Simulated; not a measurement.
One change: `C[SiH]1C[Se]1` becomes `O[SiH]1C[Se]1`.

PBE0-D4/def2-TZVP geometries, multiplicity 1. Each molecule was computed in one conformer, which needn't be the lowest.

Scalar relativity is left out up to krypton.

```json
{"property": "HOMO–LUMO gap (ωB97M-V/def2-TZVPP) / eV", "`C[SiH]1C[Se]1`": "10.32"}
{"property": "HOMO–LUMO gap (PBE0/def2-TZVPP) / eV", "`C[SiH]1C[Se]1`": "6.35"}
{"property": "size of the dipole moment (B3LYP/def2-TZVPP) / D", "`C[SiH]1C[Se]1`": "2.37"}
{"property": "HOMO–LUMO gap (B3LYP/def2-TZVPP) / eV", "`C[SiH]1C[Se]1`": "5.88"}
{"property": "LUMO energy (PBE0/def2-TZVPP) / eV", "`C[SiH]1C[Se]1`": "-0.07"}
{"property": "LUMO energy (B3LYP/def2-TZVPP) / eV", "`C[SiH]1C[Se]1`": "-0.30"}
```

(1) What does the change do to each property? (Best estimate.)

## Answers

(1) Computed: 
| property | `O[SiH]1C[Se]1` | shift |
| --- | --- | --- |
| HOMO–LUMO gap (ωB97M-V/def2-TZVPP) / eV | 10.25 | -0.07 |
| HOMO–LUMO gap (PBE0/def2-TZVPP) / eV | 6.28 | -0.07 |
| size of the dipole moment (B3LYP/def2-TZVPP) / D | 1.90 | -0.47 |
| HOMO–LUMO gap (B3LYP/def2-TZVPP) / eV | 5.78 | -0.10 |
| LUMO energy (PBE0/def2-TZVPP) / eV | -0.32 | -0.25 |
| LUMO energy (B3LYP/def2-TZVPP) / eV | -0.57 | -0.27 |

With PBE0 the HOMO falls by 0.17 eV and the LUMO falls by 0.25 eV, so the gap narrows by about 0.08 eV. PBE moves the HOMO by -0.16 eV and ωB97M-V by -0.17 eV. Dipoles are sizes alone; their direction can turn.

B3LYP here is the variant with VWN-RPA as its local correlation; programs differ in this.

Spin–orbit coupling is left out; it splits and shifts lone-pair levels of the heavy atoms by tenths of an eV.

Positive LUMOs are unbound, so they and the gaps depend on the basis.

Wall times of runs on species here (8 to 10 atoms): PBE0-D4/def2-TZVPP single point (2 runs), 2.5 to 3.3 s each; B97M-V/def2-TZVPP single point, 7.5 s; wB97M-V/def2-TZVPP single point (2 runs), 9 to 13 s each; PBE0-D4/def2-TZVP relaxation (2 runs), 24 to 25 s each; PBE0-D4/def2-TZVP vibrational analysis, 93 s. They ran on 4 threads of Arm Neoverse V1. The hosts were shared, and the program was a development build.
